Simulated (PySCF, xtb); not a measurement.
C₃H₃F₃, SMILES F[C@H]1[C@H]([C@@H]1F)F.

Harmonic wavenumbers (cm⁻¹) from GFN2-xTB run with xtb at its own minimum, in rising order: 188, 273, 282, 313, 466, 601, 850, 915, 926, 994, 1027, 1095, 1126, 1139, 1189, 1227, 1269, 1431, 3049, 3050, 3067.

**Question.** What does PBE0-D3(BJ)/def2-SVP (PySCF 2.14.0) give at its own minimum? (The exact figures need the calculation; the answer reports its results.)

**Answer.** 177, 285, 285, 314, 485, 667, 855, 984, 987, 1024, 1109, 1158, 1195, 1207, 1254, 1322, 1379, 1561, 3180, 3185, 3189. Paired by order, the mean absolute difference is 64 cm⁻¹ and the zero-point energies are 35.0 and 36.9 kcal/mol.
